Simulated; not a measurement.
Values are calculated unless marked as measured or tabulated.
Ce IV, configuration [Xe] 4f0.5 5d0.5 (fractional occupations, a model configuration). Level of theory: Dirac Kohn-Sham, PBE, spin-unpolarised, spherical densities, point nucleus; open shells are shared between the two j in proportion to 2j + 1 (a radial shooting solver on a logarithmic mesh with Libxc functionals).

Normalised radial functions P(r) = r R(r) (large component), r in bohr:

r           5p1/2    5p3/2
0.004219   0.0133   0.0072
0.005627   0.0201   0.0122
0.007505   0.0304   0.0203
0.01001    0.0459   0.0331
0.01335    0.0683   0.0525
0.01781    0.0991   0.0807
0.02375    0.1380   0.1181
0.03168    0.1804   0.1618
0.04225    0.2136   0.2011
0.05635    0.2146   0.2143
0.07516    0.1539   0.1712
0.1002     0.0141   0.0483
0.1337    -0.1752  -0.1362
0.1783    -0.3118  -0.2912
0.2378    -0.2559  -0.2752
0.3172     0.0380  -0.0168
0.4231     0.3881   0.3389
0.5643     0.4566   0.4639
0.7527     0.0741   0.1469
1.004     -0.5184  -0.4294
1.339     -0.8897  -0.8452
1.786     -0.8278  -0.8434
2.382     -0.4903  -0.5317
3.177     -0.1842  -0.2138
4.237     -0.0403  -0.0508
5.651     -0.0044  -0.0061
7.537     -0.0002  -0.0003

5p1/2: eigenvalue -49.505 eV, 3 radial nodes at r = 0.103, 0.308, 0.781 bohr, <r> = 1.65 bohr, 90 % of the charge inside 2.38 bohr. 5p3/2: eigenvalue -46.515 eV, 3 radial nodes at r = 0.109, 0.322, 0.814 bohr, <r> = 1.72 bohr, 90 % of the charge inside 2.48 bohr.

Timing: the calculation behind this took 0.23 s (wall time) on one thread (processor not recorded).
